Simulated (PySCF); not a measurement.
Predicted microwave data (PBE0/def2-SVPD in PySCF (dipole) on a GFN2-xTB geometry, gas phase) for one isomer of C6H4F4:

* Rotational constants: A = 2755, B = 938.8, C = 736.8 MHz
* Dipole components: |μa| = 2.20 D, |μb| = 1.30 D, |μc| = 0.00 D
* Inertial defect: -35.91 u·Å²
* κ: -0.80

**Question.** Which candidate fits, each taken in the one conformer that was computed?
A. `[CH2:1]=[C:2]=[C:3]=[C:4]([CH2:5][F:6])[C:7]([F:8])([F:9])[F:10]` with C3–C4–C5–F6 0°
B. `[CH:1]#[C:2]/[C:3]([F:4])=[CH:5]/[CH2:6][C:7]([F:8])([F:9])[F:10]` with C3–C5–C6–C7 -120°
C. `[F:1][C:2]([F:3])=[C:4]([F:5])[C@@:6]1([F:7])[C@@H:8]2[CH2:9][C@H:10]12` with C2–C4–C6–F7 -1°

**Answer.** C. It is FC(F)=C(F)[C@@]1(F)[C@@H]2C[C@@H]21, an asymmetric top, point group Cs. The candidates at the same level (rigid rotor, commonest isotopes):

| SMILES | A (MHz) | B (MHz) | C (MHz) | μa (D) | μb (D) | μc (D) | Δ (u·Å²) | point group | rotor |
| --- | --- | --- | --- | --- | --- | --- | --- | --- | --- |
| C#C/C(F)=C/CC(F)(F)F | 2988 | 627.6 | 584.0 | 1.80 | 0.71 | 1.51 | -109.03 | C1 | near-prolate asymmetric top |
| FC(F)=C(F)[C@@]1(F)[C@@H]2C[C@@H]21 | 2755 | 938.8 | 736.8 | 2.20 | 1.30 | 0.00 | -35.91 | Cs | asymmetric top |
| C=C=C=C(CF)C(F)(F)F | 1605 | 964.7 | 675.8 | 1.62 | 0.08 | 0.00 | -90.85 | Cs | asymmetric top |

`C=C=C=C(CF)C(F)(F)F` has A 42 % too low; `C#C/C(F)=C/CC(F)(F)F` has B 33 % too low. In the right answer the mirror of this Cs structure is the ab plane, so μc vanishes by symmetry (the 0.02 D computed is a residue). No structure here is proved a minimum.

Cost: 3 timed runs behind this (TDDFT PBE0/def2-SVPD; inputs of 14 atoms) needed 44 to 81 s of wall time each, on one thread of Arm Neoverse N1 or Arm Neoverse V2. The hosts were shared with other jobs, which can slow a run.
